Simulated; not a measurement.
Spin polarisation of the 4d8 shell in neutral rhodium. Start: [Kr] 4d(up 4, down 4) 5s(up 0.5, down 0.5); electrons of 4d are moved from spin down to spin up, other shells keep equal spins. Method: scalar-relativistic Kohn-Sham, PBE, spin-polarised, spherical densities, point nucleus; computed with a radial shooting solver on a logarithmic mesh with Libxc functionals. Estimate the energy gained and the exchange splitting at a moment of 2 Bohr magnetons.

Answer. At moment 2 the spin-polarisation energy is -0.633 eV and the 4d exchange splitting 1.267 eV, that is 0.634 eV per Bohr magneton; E = -I m^2/4 would give I = 0.633 eV.

Timing: of two timed runs behind this, the shorter needed 0.21 s of wall time and the longer 0.22 s, on one thread (processor not recorded).
